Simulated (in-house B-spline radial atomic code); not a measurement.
Successive ionisation energies of curium; each step leads to the configuration of the next row (after the last: bare). Dirac energy differences include first-order Breit, QED and recoil terms. NIST's values go from ground level to ground level; the uncertainty of those that are theory runs from under 0.1 % in few-electron ions to several per cent in heavy many-electron ones. Computed with an all-electron radial atomic-structure program (B-spline basis): Dirac-Hartree-Fock, average of the configuration, finite nuclei.

| ion | configuration | ionisation energy (eV) | tabulated value (eV) | computed minus tabulated (eV) | highest orbital | largest mean radius (bohr) |
| --- | --- | --- | --- | --- | --- | --- |
| Cm83+ | [Ne] 3s2 3p1 | 12069.7 | 12950 | -880 | 3p3/2 | 0.13496 |
| Cm84+ | [Ne] 3s2 | ? | ? | ? | ? | ? |
| Cm85+ | [Ne] 3s1 | ? | ? | ? | ? | ? |
| Cm86+ | [He] 2s2 2p6 | 29351.5 | 27740 | 1611 | 2p3/2 | 0.052272 |
| Cm87+ | [He] 2s2 2p5 | 29841.1 | 28180 | 1661 | 2p3/2 | 0.051993 |
| Cm88+ | [He] 2s2 2p4 | 30334.6 | 28700 | 1635 | 2p3/2 | 0.051795 |
| Cm89+ | [He] 2s2 2p3 | 30832.0 | 29100 | 1732 | 2p3/2 | 0.051614 |
| Cm90+ | [He] 2s2 2p2 | 31333.3 | 34600 | -3267 | 2p3/2 | 0.051433 |
| Cm91+ | [He] 2s2 2p1 | 31838.5 | 35200 | -3361 | 2p3/2 | 0.051253 |
| Cm92+ | [He] 2s2 | 35997.0 | 36000 | -3 | 2s1/2 | 0.051074 |
| Cm93+ | [He] 2s1 | 36491.8 | 36493 | -1 | 2s1/2 | 0.050886 |
| Cm94+ | 1s2 | ? | ? | ? | ? | ? |
| Cm95+ | 1s1 | 145741.3 | 145740.1 | 1 | 1s1/2 | 0.012674 |

Task: Fill in the row of Cm84+.

Result: ionisation energy (eV): 13355.4; tabulated value (eV): 13350; computed minus tabulated (eV): 5; highest orbital: 3s1/2; largest mean radius (bohr): 0.12838.

Task: Fill in the row of Cm85+.

Result: ionisation energy (eV): 13546.3; tabulated value (eV): 13550; computed minus tabulated (eV): -4; highest orbital: 3s1/2; largest mean radius (bohr): 0.12794.

Task: Fill in the row of Cm94+.

Result: ionisation energy (eV): 143301.6; tabulated value (eV): 143311; computed minus tabulated (eV): -9; highest orbital: 1s1/2; largest mean radius (bohr): 0.012741.

Task: Where is the largest jump?

Result: From Cm93+ to Cm94+, by a factor of 3.93 (36492 to 143300 eV); the highest orbital goes from 2s1/2 to 1s1/2.

Where a p, d or f electron is removed, the computed value is a mean over both j, so it misses the tabulated one by a part of the spin-orbit splitting; averaging over terms and missing correlation add to the gap, relatively most at low charge.

Time and hardware: 13 timed runs behind this took 0.09 to 0.68 s of wall time each (median 0.38 s), on one thread (processor not recorded).
